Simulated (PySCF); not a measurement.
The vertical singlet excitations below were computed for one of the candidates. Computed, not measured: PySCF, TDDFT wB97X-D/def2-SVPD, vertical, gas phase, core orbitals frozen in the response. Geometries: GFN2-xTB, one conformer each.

| state | ν̃ (cm⁻¹) | f | main configurations (H = HOMO, L = LUMO) |
| --- | --- | --- | --- |
| S1 | 57710 | 0.0024 | H-1→L (84%), H-3→L (9%) |
| S2 | 59650 | 0.014 | H→L+2 (52%), H→L (30%), H→L+1 (15%) |
| S3 | 62020 | 0.153 | H→L (47%), H→L+2 (26%), H→L+3 (12%) |
| S4 | 63340 | 0.014 | H-2→L (78%), H-4→L (14%) |
| S5 | 65250 | 0.076 | H→L+3 (50%), H→L+5 (23%) |
| S6 | 65940 | 0.0000 | H→L+4 (92%) |
| S7 | 66960 | 0.066 | H-1→L+1 (72%) |
| S8 | 68360 | 0.042 | H→L+7 (32%), H→L+9 (22%), H→L+1 (17%) |

Triplets computed (Tamm–Dancoff): 6.90, 6.92, 7.40 eV.

Question: Which structure fits? All have the formula C5H10OSi.
A. `C=C/C=C\[SiH2]OC`
B. `[SiH3]OC[C@]12C[C@@H]2C1`
C. `C=C/C=C(/C)O[SiH3]`

Answer: B. Its S1, at 7.16 eV, is the highest among the candidates; the nearest of the others has S1 at 5.49 eV. S1 is HOMO-1→LUMO (84%), HOMO-3→LUMO (9%). Löwdin shares by element: HOMO carbon 78% or more (atoms not listed hold the other 22%); LUMO silicon 36%, hydrogen 20% or more, carbon 10% or more (atoms not listed hold the other 34%). At the same level the other candidates give, for their lowest levels:
- `C=C/C=C(/C)O[SiH3]`: 5.45 eV (f 0.828); 5.81 eV (f 0.000); 6.66 eV (f 0.000); 6.77 eV (f 0.000); 6.92 eV (f 0.021); T1 3.17 eV; HOMO -7.71, LUMO 1.32 eV
- `C=C/C=C\[SiH2]OC`: 5.49 eV (f 0.635); 5.76 eV (f 0.000); 6.64 eV (f 0.011); 7.05 eV (f 0.020); 7.21 eV (f 0.024); T1 3.16 eV; HOMO -8.76, LUMO 0.32 eV

Conformer computed: `[SiH3:1][O:2][CH2:3][C@:4]12[CH2:5][C@H:6]1[CH2:7]2`: Si1–O2–C3–C4 -179°, O2–C3–C4–C5 -92°.

Run times: 3 timed runs behind this (TDDFT wB97X-D/def2-SVPD; inputs of 17 atoms) took 30 to 92 s of wall time each, on one thread of Arm Neoverse N1 (where recorded). Some hosts were shared, so the times are rough.
